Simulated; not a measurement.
A geometry optimisation was started from the structure below. [Cu(NH3)4]2+ (intended: bonds 4 Cu–N, 12 H–N), flat 2D drawing taken as the geometry.

```xyz
17

Cu     0.0000     0.0000     0.0000
N     -1.4790     1.4424     0.0000
H     -2.2097     2.1550     0.0000
H     -0.8602     2.2553     0.0000
H     -2.2763     0.8032     0.0000
N      1.4791    -1.4423     0.0000
H      2.2093    -2.1544     0.0000
H      2.2753    -0.8039     0.0000
H      0.8615    -2.2537     0.0000
N     -1.4423    -1.4790     0.0000
H     -2.1552    -2.2100     0.0000
H     -0.8038    -2.2755     0.0000
H     -2.2540    -0.8612     0.0000
N      1.4424     1.4791     0.0000
H      2.1541     2.2089     0.0000
H      2.2548     0.8606     0.0000
H      0.8040     2.2754     0.0000
```
Charge +2, spin multiplicity 2.

Calculation: PBE0-D3(BJ)/def2-TZVP, unrestricted as run.

The run did not converge; its last values are not results. Cause: geometry relaxation did not converge after 150 steps: max|allowed force component| = 1.23e-1 eV/Å (threshold 4.0e-3). The complex fell apart on the way: two NH3 groups left the copper and were tens of ångströms away, still receding, at the last step, leaving a linear N–Cu–N unit. More steps or a looser threshold would not bring them back; start from a geometry closer to equilibrium, with pyramidal NH3 ligands.

It made 150 energy evaluations.
